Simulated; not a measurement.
Spin polarisation of the 2s1 shell in B2+. Start: [He] 2s(up 0.5, down 0.5); electrons of 2s are moved from spin down to spin up, other shells keep equal spins. All-electron calculation, non-relativistic Kohn-Sham, BLYP, spin-polarised, spherical densities, point nucleus. Program: a radial shooting solver on a logarithmic mesh with Libxc functionals. Estimate the energy gained and the exchange splitting at a moment of 0.75 Bohr magnetons.

Answer. At moment 0.75 the spin-polarisation energy is -0.419 eV and the 2s exchange splitting 2.144 eV, that is 2.859 eV per Bohr magneton; E = -I m^2/4 would give I = 2.983 eV.

Two timed runs behind this took 0.08 s of wall time each, on one thread (processor not recorded).
